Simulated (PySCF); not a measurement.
# Es(81+): ionisation energy

Es(81+) [Ar] (1S) → Es(82+) [Ne] 3s2 3p5 (2P), as a difference of total energies. All numbers are calculated (PySCF 2.14, scalar relativity by spin-free X2C-1e, in an uncontracted even-tempered set (16 s from 30 bohr⁻², ratio 2.5; 13 p from 39 bohr⁻², ratio 2.5; 4 d from 150 bohr⁻², ratio 2.7; 4 f from 230 bohr⁻², ratio 2.7)). Correlated levels: outer shells: 1s2 frozen; virtual orbitals above 40 to 60 times the deepest correlated orbital energy dropped. The calculations carry no spin-orbit coupling.

```csv
method,ionisation energy (eV)
UHF,12003.9
LDA,12002.7
PBE,12004.5
PBE0,12004.9
r2SCAN,12006.9
TPSS,12005.1
MN15,12011.6
MP2 (outer shells),12005.4
SCS-MP2 (outer shells),12005.2
```

A first-order spin-orbit estimate (lowest level to lowest level, LS coupling) adds -428.5 eV.

Breit and QED terms and the two-electron picture change are absent.

For comparison: 11570 ± 160 eV (theoretical estimate listed by NIST; NIST Atomic Spectra Database, ionization energies).
